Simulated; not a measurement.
Program: an electronic-structure code. Geometries: PBE0-D4/def2-TZVP. ΔE: electronic, gas phase. CCSD(T)/CBS adds triple-zeta CCSD(T) − MP2 to the extrapolated MP2 energy (def2 sets, frozen cores). This one scheme is used for every species. DFT in def2-TZVPP. For Ge outer-core shells are correlated without core-valence functions, which leaves a few kJ/mol of doubt a bond. Scalar relativity is left out up to krypton. Each species was taken in one conformer, which may not be the lowest.

Reaction (cleavage of the Ge–Al bond): `[CH3][AlH][GeH2][NH2]` + `C=N` → `C=[N][GeH2][NH2]` + `[CH3][AlH2]`

```json
{"level": "PBE-D4", "ΔE (kJ/mol)": "20.3"}
{"level": "ωB97X-V", "ΔE (kJ/mol)": "3.7"}
{"level": "ωB97M-V", "ΔE (kJ/mol)": "4.7"}
{"level": "MP2/def2-TZVPP", "ΔE (kJ/mol)": "-2.9"}
{"level": "CCSD/def2-TZVPP", "ΔE (kJ/mol)": "5.4"}
{"level": "CCSD(T)/def2-TZVPP", "ΔE (kJ/mol)": "5.5"}
{"level": "MP2/CBS(def2)", "ΔE (kJ/mol)": "-0.9"}
{"level": "CCSD/CBS(def2)", "ΔE (kJ/mol)": "7.5"}
```

Problem. What does CCSD(T)/CBS give? (Estimate.)

Solution. The calculation gave: +7.5 kJ/mol. The listed levels differ from it by 12.8, -3.8, -2.8, -10.4, -2.1, -2.0, -8.4, 0.0 kJ/mol.

Largest T1 diagnostic among the species: 0.012.

From PBE to PBE0 (25 % exact exchange), in def2-TZVPP and without D4, ΔE moves by −3.8 kJ/mol. In def2-TZVPP, CCSD(T) changes the Hartree–Fock value by +12.4 kJ/mol (the triples alone add +0.1 kJ/mol) and MP2 changes it by +3.9 kJ/mol.

CCSD(T)/CBS has its own doubt, a few kJ/mol and more with outer-core shells, so smaller differences from it don't rank the levels.

Wall times of runs on species here (5 to 12 atoms): PBE-D4/def2-TZVPP single point (4 runs), 1.2 to 3 s each; B97M-V/def2-TZVPP single point (3 runs), 3.2 to 12 s each; PBE0-D4/def2-TZVP vibrational analysis (3 runs), 11 s to 3 min each; CCSD(T)/def2-TZVPP single point (4 runs), 2.5 s to 4 min each. They ran on 2 to 4 threads of Arm Neoverse V1 or Arm Neoverse V2 (where recorded). Some hosts were shared, so the times are rough. The program was a development build.
